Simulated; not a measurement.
Reactions of `C[C](=N)[SnH3]`.

Gas-phase electronic energies from the program, PBE0-D4/def2-TZVP geometries. CCSD(T)/CBS is the MP2 limit (def2-TZVPP, def2-QZVPP) plus CCSD(T) − MP2 in def2-TZVPP, frozen cores. This one scheme is used for every species. Functionals use def2-TZVPP. def2 core potentials past Kr. For Se, Sn outer-core shells are correlated without core-valence functions, which leaves a few kJ/mol of doubt a bond. Scalar relativity is left out up to krypton. One conformer a species, not always the lowest.

```
                                                        reaction  CCSD(T)/CBS(def2) (kcal/mol)
`C[C](=N)[SnH3]` + `O[SiH](O)S` → `CS[SiH](O)O` + `N=[CH][SnH3]`                           9.5
            `C[C](=N)[SnH3]` + `C[SeH]` → `C[Se][SnH3]` + `CC=N`                         -23.8
       `C[C](=N)[SnH3]` + `O[SiH3]` → `[SiH3][SnH3]` + `CC(=N)O`                           8.5
          `C[C](=N)[SnH3]` + `CBCF` → `FC[BH][SnH3]` + `CC(C)=N`                           1.5
 `C[C](=N)[SnH3]` + `S=C[SiH2]S` → `S=C[SiH2][SnH3]` + `CC(=N)S`                           6.3
                  `C[C](=N)[SnH3]` + H₂S → `[SH][SnH3]` + `CC=N`                         -19.4
              `C[C](=N)[SnH3]` + H₂Se → `CC(=N)[SeH]` + `[SnH4]`                             ?
               `C[C](=N)[SnH3]` + `OCF` → `FC[O][SnH3]` + `CC=N`                             ?
     `C[C](=N)[SnH3]` + `CNB(C)C` → `C[B](C)[SnH3]` + `CNC(C)=N`                             ?
   `C[C](=N)[SnH3]` + `CO[SiH2]C` → `CO[SiH2][SnH3]` + `CC(C)=N`                          -4.6
```

Fill in the missing values. (An estimate is asked.)

The calculation gave: `C[C](=N)[SnH3]` + H₂Se → `CC(=N)[SeH]` + `[SnH4]`: 0.0 kcal/mol; `C[C](=N)[SnH3]` + `OCF` → `FC[O][SnH3]` + `CC=N`: -11.2 kcal/mol; `C[C](=N)[SnH3]` + `CNB(C)C` → `C[B](C)[SnH3]` + `CNC(C)=N`: +25.3 kcal/mol.

Largest T1 diagnostic: 0.015, for `S=C[SiH2][SnH3]`.

Wall times of runs on species here (3 to 15 atoms): PBE0-D4/def2-TZVPP single point (28 runs), 0.25 to 7 s each; MP2/def2-QZVPP single point (25 runs), 4.3 to 62 s each; PBE0-D4/def2-TZVP relaxation (28 runs), 0.6 to 75 s each; PBE0-D4/def2-TZVP vibrational analysis (21 runs), 2.9 s to 4.8 min each. They ran on 2 to 4 threads of various AMD EPYC, Arm Neoverse and Intel Xeon processors (where recorded). Some hosts were shared with other jobs. The program was a development build.
